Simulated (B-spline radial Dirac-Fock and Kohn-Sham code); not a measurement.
These are calculated numbers from an atomic code on a B-spline grid; the model is independent-particle radiative and Coulomb Auger rates from relativistic LDA hole-state orbitals, with Dirac-Fock energies. Free neutral atoms.

Question: Order these holes by fluorescence yield, smallest first.
A. Fe L2 (2p1/2)
B. Sg K (1s)
C. Co K (1s)
D. Mc L2 (2p1/2)
E. In K (1s)

Answer: A (0.00534), C (0.384), D (0.638), E (0.850), B (0.983).
